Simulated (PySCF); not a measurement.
# Two-component Hartree-Fock for Fr⁶⁹⁺ (francium, charge +69)

Start: [Ar]. Calculated with PySCF 2.14 in an even-tempered Gaussian basis (17 s from 8.6 bohr⁻², ratio 2.6; 15 p from 11 bohr⁻², ratio 2.6; 5 d from 12 bohr⁻², ratio 2.8; 3 f from 170 bohr⁻², ratio 2.8): generalised Hartree-Fock with the X2C-1e Hamiltonian and a Gaussian nucleus; spin-orbit coupling (SO) screened by Boettger's factors.

```tsv
spinor shell	electrons	ε, screened SO (eV)	weight of nominal j (screened SO)	rms radius, screened SO (bohr)
1s1/2	2	-107436.0	1.000	0.0166
2s1/2	2	-24337.0	1.000	0.0665
2p1/2	2	-23656.4	1.000	0.0559
3s1/2	2	-9558.5	1.000	0.161
3p1/2	2	-9279.7	1.000	0.153
3p3/2	4	-8500.3	1.000	0.167
```

Where does 2p3/2 lie, and what is the 2p spin-orbit splitting (screened SO)?

At -20696.2 eV, 2960.2 eV above 2p1/2.

```json
{"quantity": "E (hartree)", "screened SO": "-18736.44444"}
{"quantity": "M_J", "screened SO": "0"}
{"quantity": "⟨J²⟩", "screened SO": "0.000"}
{"quantity": "⟨L²⟩", "screened SO": "0.118"}
{"quantity": "⟨S²⟩", "screened SO": "0.118"}
```

Breit and QED terms are absent; they matter most for the inner s and p1/2 levels.

Densities and radii are taken from the X2C orbitals without a picture-change correction, which distorts them close to the nucleus.
